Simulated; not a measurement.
Q: These are the eigenvalues of the occupied orbitals of an atom or ion with whole-number occupations (eV). Calculated with a radial shooting solver on a logarithmic mesh with Libxc functionals: Dirac Kohn-Sham, PBEsol, spin-unpolarised, spherical densities, finite nucleus; Fermi nuclear charge, rms radius of each element as measured or else 0.836 A^(1/3) + 0.57 fm.

| orbital | eigenvalue |
|---|---|
| 1s1/2 | -107856.4 |
| 2s1/2 | -20805.85 |
| 2p1/2 | -20101.18 |
| 2p3/2 | -16851.40 |
| 3s1/2 | -6011.829 |
| 3p1/2 | -5689.135 |
| 3p3/2 | -4943.130 |
| 3d3/2 | -4421.136 |
| 3d5/2 | -4266.886 |
| 4s1/2 | -2256.210 |
| 4p1/2 | -2111.292 |
| 4p3/2 | -1905.601 |
| 4d3/2 | -1671.935 |
| 4d5/2 | -1632.028 |
| 4f5/2 | -1331.807 |
| 4f7/2 | -1320.818 |
| 5d3/2 | -895.9747 |

Which element is it, and in what charge state? The configuration may be excited. Open shells, if any, fill j = l - 1/2 first.

A: Z = 89, actinium, charge +33: Ac33+ in [Kr] 4d10 4f9 5d1. The list shows which subshells hold electrons but not how many an open one holds; the 1s level, -3963.7 hartree, gives Z - s = 89.0 by -(Z - s)^2/2, which with screening and relativity narrows Z to a few neighbours, and the depths of the outer levels then fix element, charge and occupations together.

The calculation behind this took 0.14 s on one thread (processor not recorded).
